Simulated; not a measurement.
A set of 12 reactions (substitution), with CCSD(T)/CBS values in kJ/mol:

| reaction | ΔE |
| --- | --- |
| `C=[CH][SnH2][CH3]` + `[NH2][Sn][OH]` → `C[O][Sn][NH2]` + `C=[CH][SnH3]` | 87.8 |
| `C=C(N)C#N` + HBr → `C=C(N)Br` + `C#N` | 42.3 |
| `BCC(C)C` + `NB(O)F` → `CC(C)OB(N)F` + `BC` | 19.4 |
| `ClCCl` + HI → `ClCI` + HCl | -19.6 |
| `BSCB[SiH3]` + `[SiH3]S` → `[SiH3]BCS[SiH3]` + `BS` | 5.6 |
| `NC[SiH2]Cl` + `CBO` → `CBOCN` + `[SiH3]Cl` | 60.3 |
| `C=NC(N)(F)F` + CH₃OH → `COC(N)(F)F` + `C=N` | -5.2 |
| `C#CCC(C)=O` + `OBCl` → `CC(=O)OBCl` + `C#CC` | -9.9 |
| `COC(C)F` + `O[SiH]` → `CO[SiH]` + `CC(O)F` | 8.5 |
| `CCC(C)S` + HCl → `CCC(C)Cl` + H₂S | 1.7 |
| `CC#CCCCC` + `CO[Si](N)(F)Cl` → `CN[Si](F)(Cl)OC` + `CC#CCCC` | 42.0 |
| `[SiH3][CH2][AlH][SiH3]` + `[OH][SbH2]` → `[SiH3]C[O][SbH2]` + `[AlH2][SiH3]` | 127.7 |

Gas-phase electronic energies from the program, PBE0-D4/def2-TZVP geometries. CBS: MP2 limit from def2 TZ/QZ plus the TZ coupled-cluster correction, frozen cores. This one scheme is used for every species. Functionals use def2-TZVPP. def2 core potentials past Kr. For Br, I, Sb, Sn outer-core shells are correlated without core-valence functions, which leaves a few kJ/mol of doubt a bond. Scalar relativity is left out up to krypton. Each species was taken in one conformer, which may not be the lowest.

(1) Give the mean, mean absolute and largest difference (level minus CCSD(T)/CBS, kJ/mol) for: r2SCAN-D4, PBE0-D4, ωB97X-V, ωB97M-V, B2PLYP, r2SCAN, PBE0, HF/def2-TZVPP, SCS-MP2/def2-TZVPP, CCSD(T)/def2-TZVPP, MP2/def2-QZVPP, SCS-MP2/def2-QZVPP, HF/CBS(def2), MP2/CBS(def2). (An estimate is asked.)

The largest T1 diagnostic in the set is 0.017, for `C[O][Sn][NH2]` (customary mark 0.02).

CCSD(T)/CBS is a level of theory with its own doubt, and the functionals carry their triple-zeta basis error, so these figures describe this set and don't rank the functionals.

Results:

(1) The program gave:
```json
{"level": "r2SCAN-D4", "mean": "-1.7", "mean absolute": "4.4", "largest": "-10.7"}
{"level": "PBE0-D4", "mean": "-0.8", "mean absolute": "3.6", "largest": "-10.6"}
{"level": "ωB97X-V", "mean": "-3.3", "mean absolute": "5.4", "largest": "-13.0"}
{"level": "ωB97M-V", "mean": "-1.6", "mean absolute": "3.3", "largest": "-8.6"}
{"level": "B2PLYP", "mean": "-2.6", "mean absolute": "4.5", "largest": "-9.3"}
{"level": "r2SCAN", "mean": "-1.7", "mean absolute": "4.6", "largest": "-10.8"}
{"level": "PBE0", "mean": "-0.8", "mean absolute": "4.2", "largest": "-10.4"}
{"level": "HF/def2-TZVPP", "mean": "-6.8", "mean absolute": "10.8", "largest": "-19.4"}
{"level": "SCS-MP2/def2-TZVPP", "mean": "-1.4", "mean absolute": "1.7", "largest": "-4.4"}
{"level": "CCSD(T)/def2-TZVPP", "mean": "-1.6", "mean absolute": "2.5", "largest": "-6.9"}
{"level": "MP2/def2-QZVPP", "mean": "2.3", "mean absolute": "3.3", "largest": "6.7"}
{"level": "SCS-MP2/def2-QZVPP", "mean": "-0.4", "mean absolute": "0.7", "largest": "-1.7"}
{"level": "HF/CBS(def2)", "mean": "-6.7", "mean absolute": "10.7", "largest": "-19.1"}
{"level": "MP2/CBS(def2)", "mean": "3.0", "mean absolute": "4.3", "largest": "9.5"}
```

Wall times of runs on species here (2 to 19 atoms): PBE0-D4/def2-TZVPP single point (47 runs), 0.2 to 10 s each on 2 to 4 threads, plus one NVIDIA H100 GPU for 4 of the runs; B97M-V/def2-TZVPP single point (40 runs), 0.55 to 19 s each on 2 to 4 threads, plus one NVIDIA H100 GPU for 3 of the runs; wB97M-V/def2-TZVPP single point (47 runs), 0.7 to 25 s each on 2 to 4 threads, plus one NVIDIA H100 GPU for 4 of the runs; CCSD(T)/def2-QZVPP single point (14 runs), 0.95 s to 4.8 min each on 2 to 4 threads, plus one NVIDIA H100 GPU for 2 of the runs; CCSD(T)/def2-TZVPP single point (47 runs), 0.25 s to 17 min each on 2 to 4 threads, plus one NVIDIA H100 GPU for 4 of the runs; PBE0-D4/def2-TZVP vibrational analysis (39 runs), 1.5 s to 4.3 min each on 2 to 4 threads, plus one NVIDIA H100 GPU for 2 of the runs. They ran on various AMD EPYC, Arm Neoverse and Intel Xeon processors (where recorded). Some hosts and some GPUs were shared, so the times are rough. The program was a development build.
